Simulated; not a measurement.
A set of 12 reactions (group exchange), with CCSD(T)/CBS values in kJ/mol:

| reaction | ΔE |
| --- | --- |
| `[CH3][Ge]([OH])([OH])[F]` + `FC#[C][GeH3]` → `[CH3][Ge]([OH])([OH])[GeH3]` + `FC#CF` | 252.6 |
| `C[SiH]1[CH2][AlH]1` + `[SiH3][SiH2]I` → `[SiH3][SiH2][SiH]1[CH2][AlH]1` + `CI` | 106.7 |
| `C=C[SiH2]Br` + `[CH3][AlH2]` → `[CH3][AlH][SiH2]Br` + `C=C` | -7.4 |
| `N[Si](N)([SiH3])[SiH3]` + `BN(C)[SiH3]` → `BN(C)[SiH2][SiH3]` + `N[SiH](N)[SiH3]` | -4.5 |
| `[SiH3]C1=NCO1` + CH₄ → `CC1=NCO1` + SiH₄ | 4.8 |
| `B[Te][SiH2]N` + `N=C[SiH3]` → `N=C[SiH2][SiH2]N` + `B[TeH]` | 54.1 |
| `BBC=N` + `B[SeH]` → `BBB[SeH]` + `C=N` | -9.7 |
| `C=[CH][GeH2][CH2]F` + `CCSCS` → `F[CH2][GeH2][SH]` + `C=CCSCC` | -91.0 |
| `BBC[SiH3]` + `OC(O)F` → `FBC[SiH3]` + `BC(O)O` | -172.5 |
| `C[CH](S)[SbH2]` + `CC(C)Cl` → `[Cl][SbH2]` + `CC(C)C(C)S` | -97.7 |
| `[NH2][In]([NH2])[Cl]` + `CC1=COC1` → `[CH3][In]([NH2])[Cl]` + `NC1=COC1` | 48.8 |
| `C=C=C[SiH](C)F` + `OCB[SiH3]` → `C[SiH](F)B[SiH3]` + `C=C=CCO` | 65.5 |

Calculated with an electronic-structure code (gas phase, PBE0-D4/def2-TZVP geometries, no zero-point term in ΔE). CBS: MP2 limit from def2 TZ/QZ plus the TZ coupled-cluster correction, frozen cores. This one scheme is used for every species. Functionals use def2-TZVPP. B3LYP here is the variant with VWN-RPA as its local correlation; programs differ in this. Elements past krypton have def2 core potentials. For Br, Ge, I, In, Sb, Se, Te outer-core shells are correlated without core-valence functions, which leaves a few kJ/mol of doubt a bond. Scalar relativity is left out up to krypton. Each species was taken in one conformer, which may not be the lowest. Close contacts that the SMILES don't draw, and that count in the energies: Br···Al 2.67 Å in `[CH3][AlH][SiH2]Br`; O···B 1.66 Å in `BC(O)O`.

Q: Give the mean, mean absolute and largest difference (level minus CCSD(T)/CBS, kJ/mol) for: PBE-D4, B3LYP-D4, ωB97M-V, r2SCAN, PBE0, MP2/def2-TZVPP, SCS-MP2/def2-TZVPP, CCSD/def2-TZVPP, CCSD(T)/def2-TZVPP, HF/def2-QZVPP, SCS-MP2/def2-QZVPP, HF/CBS(def2), MP2/CBS(def2), CCSD/CBS(def2). (Estimate.)

A: The calculation gave: 
```tsv
level	mean	mean absolute	largest
PBE-D4	-8.2	9.0	-38.0
B3LYP-D4	-2.9	4.7	-20.1
ωB97M-V	-1.4	3.8	-8.9
r2SCAN	-3.0	3.9	-9.3
PBE0	-5.6	6.8	-23.2
MP2/def2-TZVPP	2.6	5.7	15.1
SCS-MP2/def2-TZVPP	3.0	4.3	15.3
CCSD/def2-TZVPP	-0.3	2.7	6.4
CCSD(T)/def2-TZVPP	-1.1	2.2	-5.0
HF/def2-QZVPP	6.9	12.2	37.7
SCS-MP2/def2-QZVPP	3.8	4.7	14.6
HF/CBS(def2)	6.9	12.3	37.6
MP2/CBS(def2)	3.7	6.1	12.7
CCSD/CBS(def2)	0.8	1.8	6.6
```

The largest T1 diagnostic in the set is 0.015, for `BBC=N` (customary mark 0.02).

CCSD(T)/CBS is a level of theory with its own doubt, and the functionals carry their triple-zeta basis error, so these figures describe this set and don't rank the functionals.

Wall-clock times of runs on species here (4 to 18 atoms): PBE-D4/def2-TZVPP single point (48 runs), 0.3 to 16 s each on 2 to 4 threads, plus one NVIDIA H100 GPU for 4 of the runs; B97M-V/def2-TZVPP single point (36 runs), 1 to 18 s each on 2 to 4 threads, plus one NVIDIA H100 GPU for 2 of the runs; CCSD(T)/def2-QZVPP single point (10 runs), 4.8 s to 7.5 min each on 2 to 4 threads, plus one NVIDIA H100 GPU for one of the runs; PBE0-D4/def2-TZVP vibrational analysis (35 runs), 1.7 s to 4.5 min each on 2 to 4 threads, plus one NVIDIA H100 GPU for one of the runs. They ran on various AMD EPYC, Arm Neoverse and Intel Xeon processors (where recorded). Some hosts and some GPUs were shared, and the program was a development build.
